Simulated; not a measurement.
Someone proposes this structure and relaxes it. [BH3N]− (intended: bonds B1–N2, B1–H3, B1–H4, N2–H5), flat 2D drawing taken as the geometry.

```xyz
5

B     -0.4344    -0.0380     0.0000
N      0.7350     0.6371     0.0000
H     -1.4935     0.5734     0.0000
H     -0.4344    -1.2945     0.0000
H      1.6273     0.1220     0.0000
```
Charge -1, spin multiplicity 1.

Q: Describe the outcome of relaxing it with PBE-D3(BJ)/def2-TZVPD, restricted.

A: After 7 energy evaluations the energy has fallen by 0.084 eV and the intended bonds are there. The end point (Cs): minimum.

Final geometry:
Bonds (Å): B1–N2 1.380, B1–H3 1.242, B1–H4 1.253, N2–H5 1.031; angles (°): N2–B1–H3 120.5, N2–B1–H4 125.4, H3–B1–H4 114.1, B1–N2–H5 110.5.

Bonds are judged by distance (1.2 times the sum of covalent radii, 1.32 for bridging hydrogen, 1.5 where pieces are held stiffly; atoms across a flat four-ring of two O, N, S or halogen bridges, and doubly bridged s-block atoms, are not joined).
